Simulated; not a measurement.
Results of a calculation; reference values are marked as such.
Correlation energies from several functionals, in hartree. Species: Fr [Rn] 7s1; Eu [Xe] 4f7 6s2; Cd [Kr] 4d10 5s2. Level of theory: non-relativistic Kohn-Sham, PBE, spin-polarised, spherical densities, point nucleus (a radial shooting solver on a logarithmic mesh with Libxc functionals). Every spin shell is full or empty, so the densities are truly spherical. Functionals are evaluated on that one density, not self-consistently.

functional       Fr       Eu       Cd
PW92        -9.0781  -6.1731  -4.5509
VWN5        -9.1140  -6.1993  -4.5708
PZ          -9.0887  -6.1664  -4.5491
Wigner      -4.6666  -3.2905  -2.5600
PBE         -5.3686  -3.5224  -2.5342
LYP         -4.7038  -3.2452  -2.4248
PW91        -5.7561  -3.7955  -2.7373
OP (B88)    -4.6133  -3.1549  -2.3502
SCAN        -5.3982  -3.5685  -2.5396
B95         -6.6749  -4.3433  -3.0775
Tao-Mo      -5.2494  -3.4254  -2.4472

Timing: 3 timed runs behind this took 0.32 to 0.45 s of wall time each, on one thread (processor not recorded).
